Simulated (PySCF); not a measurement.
# [RuCp(CO)2(H2O)]+, [C₇H₇O₃Ru]+: shieldings with and without spin–orbit coupling

Geometry (Å), atoms numbered from 1 in this order:
```xyz
18

Ru    0.075    0.074   -0.480
C    -1.180   -0.140    1.363
C    -0.536    1.116    1.394
C     0.884    0.896    1.360
C     1.096   -0.525    1.410
C    -0.163   -1.163    1.373
H    -2.257   -0.309    1.355
H    -1.028    2.090    1.405
H     1.654    1.664    1.415
H     2.067   -1.022    1.435
H    -0.338   -2.238    1.374
C     1.632   -0.270   -1.497
O     2.613   -0.454   -2.043
C    -0.265    1.621   -1.513
O    -0.446    2.596   -2.070
O    -1.194   -1.207   -1.709
H    -0.790   -1.907   -2.238
H    -1.881   -0.806   -2.257
```

Total charge +1.

[PySCF integrals, density fitting: GIAO shieldings; PBE0/pcSseg-1 (x2c-TZVPall-2c with s functions decontracted on Ru), no solvent, Gaussian nuclear model, PBE0-D3(BJ)/def2-SVP geometry]

Equivalent atoms are averaged.

Isotropic shieldings, SFX2C-1e:
```csv
atoms,σ (ppm)
Ru1,-1437
O13/O15,-115.5
O16,436.0
C2/C3/C4/C5/C6,90.4
C12/C14,-34.3
H7/H8/H9/H10/H11,25.78
H17/H18,30.87
```

(1) What does spin–orbit coupling add to each value?

(2) How much does spin–orbit coupling lower the total energy, and what happens to the HOMO–LUMO gap?

Results:

(1) 
```tsv
atoms	place against the nearest atom past Zn	spin change	σ, full (ppm)
Ru1	itself	+593	-844
O13/O15	2 bonds away	+1.6	-113.9
O16	bonded	+22.1	458.2
C2/C3/C4/C5/C6	bonded	+1.4	91.8
C12/C14	bonded	+13.8	-20.5
H7/H8/H9/H10/H11	2 bonds away	-0.26	25.52
H17/H18	2 bonds away	+0.01	30.89
```

Spin change: spin–orbit X2C less spin-free X2C; at a heavy nucleus it also holds the spin-dependent field terms, which shield all compounds of the element alike (a few ppm at F already). Among H and C the largest spin change is at C12/C14 (bonded): shielded by 13.8 ppm, so its chemical shift falls against a spin-free estimate.

(2) With screened-nuclear spin–orbit coupling the energy falls by 9.7 eV, nearly all of it in the cores of the heavy atoms; the gap goes from 5.25 to 5.24 eV.

Of two timed runs behind this (inputs of 18 atoms), the shorter took 3.5 min of wall time and the longer 12 min, on one thread of Arm Neoverse V1. The hosts were shared with other jobs, which can slow a run.
